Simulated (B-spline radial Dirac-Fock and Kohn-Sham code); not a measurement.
**At⁷⁺: non-radiative channels of the M2 vacancy**

System: At⁷⁺ in the configuration [Xe] 4f14 5d10.

Input of the calculation (task.json; shells as n, l, electrons):

```json
{"items": [{
  "Z": 85,
  "q": 7,
  "cfg": [[1, 0, 2], [2, 0, 2], [2, 1, 6], [3, 0, 2], [3, 1, 6], [3, 2, 10], [4, 0, 2], [4, 1, 6], [4, 2, 10], [4, 3, 14], [5, 0, 2], [5, 1, 6], [5, 2, 10]],
  "A": 210,
  "rrms": 5.5391,
  "do": ["binding", "quiet", "decay"],
  "holes": ["K", "L1", "L2", "L3", "M1", "M2", "M3", "M4", "M5", "N1", "N2", "N3", "N4", "N5", "N6", "N7"]
}]}
```

Command: `python xray_run.py task.json out`

These are calculated numbers from a B-spline atomic structure program; the model is independent-particle radiative and Coulomb Auger rates from relativistic LDA hole-state orbitals, with Dirac-Fock energies. Kinetic energies are configuration averages from the vacuum level; the two-hole energies are estimated from single-hole states.

```csv
transition,kinetic energy (eV),width (meV),share (%)
M2-M4N2,46.09,818,6.1
M2-M5N2,166.6,906,6.8
M2-M4N3,196.1,700,5.3
M2-M3N6,237.1,483,3.6
M2-M3N7,244.5,424,3.2
M2-M4N4,423.9,289,2.2
M2-M4N5,450.6,386,2.9
M2-M4N6,751.3,2500,18.8
M2-M4N7,756.3,3900,29.3
M2-N2N5,2455.1,224,1.7
```

Coster-Kronig rates are the weakest part of this model and often come out 1.5 to 2.5 times too large. The listed channels hold 80 % of the non-radiative rate. Summed by principal shells, of 13.3 eV in all: MMN 81.5 %, MNN 9.2 %, MMO 7.2 %, MNO 2.0 %.
